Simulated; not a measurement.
Single points on AlEt2(iBu) (C₈H₁₉Al).

```yaml
crystal:
  periodic: [false, false, false]
  atoms:
    - {symbol: Al, position_ang: [0.045415, 0.156555, 0.510433]}
    - {symbol: C, position_ang: [2.018319, -0.035908, 0.633911]}
    - {symbol: C, position_ang: [2.816154, 1.153985, 1.189881]}
    - {symbol: H, position_ang: [2.362169, -0.271918, -0.402975]}
    - {symbol: H, position_ang: [2.249254, -0.967519, 1.200529]}
    - {symbol: H, position_ang: [3.915993, 0.999705, 1.138018]}
    - {symbol: H, position_ang: [2.597475, 2.093751, 0.639614]}
    - {symbol: H, position_ang: [2.572820, 1.351772, 2.255153]}
    - {symbol: C, position_ang: [-0.761339, 1.963586, 0.699137]}
    - {symbol: C, position_ang: [-0.681814, 2.561083, 2.118735]}
    - {symbol: H, position_ang: [-1.819790, 1.935377, 0.356786]}
    - {symbol: H, position_ang: [-0.239468, 2.644345, -0.013766]}
    - {symbol: H, position_ang: [-1.117345, 3.582552, 2.177665]}
    - {symbol: H, position_ang: [-1.228350, 1.943175, 2.863454]}
    - {symbol: H, position_ang: [0.366046, 2.641841, 2.477739]}
    - {symbol: C, position_ang: [-1.113547, -1.440885, 0.214425]}
    - {symbol: C, position_ang: [-1.239477, -1.878989, -1.264149]}
    - {symbol: C, position_ang: [0.072359, -2.470443, -1.795757]}
    - {symbol: C, position_ang: [-1.711977, -0.717119, -2.148726]}
    - {symbol: H, position_ang: [-2.124973, -1.194273, 0.611268]}
    - {symbol: H, position_ang: [-0.746905, -2.296789, 0.825412]}
    - {symbol: H, position_ang: [-2.011841, -2.681149, -1.335012]}
    - {symbol: H, position_ang: [0.887657, -1.713222, -1.791875]}
    - {symbol: H, position_ang: [-0.035758, -2.832712, -2.839123]}
    - {symbol: H, position_ang: [0.415160, -3.322462, -1.173741]}
    - {symbol: H, position_ang: [-0.959492, 0.107394, -2.162864]}
    - {symbol: H, position_ang: [-2.663893, -0.281811, -1.781405]}
    - {symbol: H, position_ang: [-1.862863, -1.029912, -3.202745]}
basis:
  gaussian: {orbitals: STO-3G}
hamiltonian: {xc: hf}
scf: {omitted_lower_state_checks: [starts]}
output: {orbitals: {seedname: orbitals}}
```

The file start.molden holds the orbitals of an earlier run on this structure, at another level or in another basis.

```sh
$ dft run in.yaml --threads 2 --pin off --events-out ev --progress --plain --max-ram 32768MiB --backend cuda --devices 0, --max-vram 18GiB
```

Shortened log:

```
Functional definition: HF
937 factors; integrals over basis functions are off by at most 7.0e-5 eV
mean field evaluation 1: about -14947.5601 eV, gradient 2.1e1 eV
mean field evaluation 2: about -14948.0621 eV, gradient 2.1e1 eV
mean field evaluation 4: about -14949.9773 eV, gradient 1.1e0 eV
mean field evaluation 8: about -14949.9802 eV, gradient 2.4e-5 eV
mean field -14949.98024045 eV, -549.4016403760 hartree, gradient 4.3e-5 eV, S^2 0.000000; 0 other end points of the search recorded, 0 dependent functions left out
reference -14949.98024045 eV, -549.4016403760 hartree; 40, 40 occupied and 28, 28 virtual orbitals, 937 factors
Total energy: -14949.98024045 eV, -549.4016403760 hartree
Checks for a lower state left out: starts
```

It took 4.1 s on 2 threads of AMD EPYC 7R13 on a shared host and a share (18 GiB) of an NVIDIA H100 80GB HBM3, peak host memory 0.76 GiB.

As the first input, with `gaussian: {orbitals: def2-SVP, initial_orbitals: start.molden}`, `hamiltonian: {xc: pbe0, dispersion: d4}` (abridged; 6 s):

```
Functional definition: PBE0
mean field -15181.66139530 eV, -557.9157657776 hartree, gradient 2.2e-5 eV, S^2 0.000000
Total energy: -15182.22092512 eV, -557.9363281193 hartree
Checks for a lower state left out: starts
```

First input, but with `gaussian: {orbitals: def2-TZVP, initial_orbitals: start.molden}`, `hamiltonian: {xc: r2scan, dispersion: d4}`, `output: {forces: true, orbitals: {seedname: orbitals}}` (abridged; 4.5 s):

```
Functional definition: r2SCAN
mean field -15200.59372614 eV, -558.6115161033 hartree, gradient 2.1e-5 eV, S^2 0.000000
Total energy: -15200.78144273 eV, -558.6184145607 hartree
Atom 0 force     0.008103     0.024642     0.018054 eV/Å
Atom 1 force     0.038967    -0.382506    -0.172472 eV/Å
Atom 2 force     0.244774     0.353002     0.180485 eV/Å
Atom 3 force    -0.105996     0.132294     0.449701 eV/Å
Atom 4 force    -0.067381     0.425313    -0.224473 eV/Å
Atom 5 force    -0.509525     0.048206     0.010831 eV/Å
Atom 6 force     0.078958    -0.452500     0.237924 eV/Å
Atom 7 force     0.098496    -0.119300    -0.500876 eV/Å
Atom 8 force    -0.108853     0.077254    -0.364251 eV/Å
Atom 9 force     0.019329     0.207576     0.426315 eV/Å
Atom 10 force     0.455314     0.036151     0.175429 eV/Å
Atom 11 force    -0.236004    -0.260511     0.327718 eV/Å
Atom 12 force     0.194898    -0.476020    -0.050138 eV/Å
Atom 13 force     0.248123     0.262759    -0.365455 eV/Å
Atom 14 force    -0.483907    -0.054102    -0.195610 eV/Å
Atom 15 force    -0.090340    -0.073884     0.254183 eV/Å
Atom 16 force    -0.256400    -0.275969    -0.049405 eV/Å
Atom 17 force     0.307772    -0.091887    -0.098830 eV/Å
Atom 18 force    -0.073569     0.272995    -0.172487 eV/Å
Atom 19 force     0.408075    -0.119371    -0.193727 eV/Å
Atom 20 force    -0.165454     0.342591    -0.287379 eV/Å
Atom 21 force     0.322427     0.335292     0.020474 eV/Å
Atom 22 force    -0.382177    -0.319736     0.004431 eV/Å
Atom 23 force     0.021674     0.178295     0.479420 eV/Å
Atom 24 force    -0.179631     0.396741    -0.270112 eV/Å
Atom 25 force    -0.306030    -0.366850     0.012366 eV/Å
Atom 26 force     0.440054    -0.217081    -0.145466 eV/Å
Atom 27 force     0.078302     0.116605     0.493353 eV/Å
Dipole moment:    -0.065930    -0.085008    -0.044025 e Å
Checks for a lower state left out: starts
```

The first input with `gaussian: {orbitals: def2-TZVP, initial_orbitals: start.molden}`, `hamiltonian: {xc: {name: revPBE}, dispersion: d4}` (abridged; 10 s):

```
Functional definition: revPBE
mean field -15202.60302553 eV, -558.6853564938 hartree, gradient 7.8e-6 eV, S^2 0.000000
Total energy: -15204.54008948 eV, -558.7565422810 hartree
Checks for a lower state left out: starts
```

The first input with `gaussian: {orbitals: def2-TZVP, initial_orbitals: start.molden}`, `hamiltonian: {xc: pbe0, dispersion: d4}` (abridged; 8.5 s):

```
Functional definition: PBE0
mean field -15192.96080226 eV, -558.3310113243 hartree, gradient 1.7e-5 eV, S^2 0.000000
Total energy: -15193.52034417 eV, -558.3515741104 hartree
Checks for a lower state left out: starts
```

Geometry: PBE-D4/def2-SVP.
